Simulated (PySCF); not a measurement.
# How methods differ on the ionisation energy of Am⁸⁶⁺

Am⁸⁶⁺ [He] 2s2 2p5 [2p1/2^2 2p3/2^3, M_J = 3/2] → Am⁸⁷⁺ [He] 2s2 2p4 [2p1/2^2 2p3/2^2, M_J = 2], as a difference of total energies. Calculation: PySCF 2.14, in an uncontracted even-tempered set (16 s from 86 bohr⁻², ratio 2.4; 14 p from 110 bohr⁻², ratio 2.4; 5 d from 370 bohr⁻², ratio 2.6; 4 f from 560 bohr⁻², ratio 2.6); the two-component X2C-1e Hamiltonian. Correlated levels: nothing frozen; the 26 highest virtual spinors dropped. "Screened" scales the spin-orbit matrix elements by Boettger's factors to mimic the two-electron term; Breit and QED terms are absent.

```tsv
method	ionisation energy (eV)
GHF (spin-free)	28772.5
GMP2 (spin-free)	28774.4
GHF (screened spin-orbit)	27585.1
GMP2 (screened spin-orbit)	27586.9
```

For this ion Breit and QED terms and the two-electron picture change, all absent here, outweigh the correlation shift from GHF to GMP2.

The spin-free rows relax to the high-spin LS determinant and lack the spin-orbit shift.

The labels give the starting determinants; with spin-orbit coupling the two ends relaxed to ⟨J²⟩ = 3.75, ⟨L²⟩ = 2.08, ⟨S²⟩ = 0.83 and ⟨J²⟩ = 6.00, ⟨L²⟩ = 3.37, ⟨S²⟩ = 1.40.

For comparison: 27550 ± 240 eV (theoretical estimate listed by NIST; NIST Atomic Spectra Database, ionization energies).
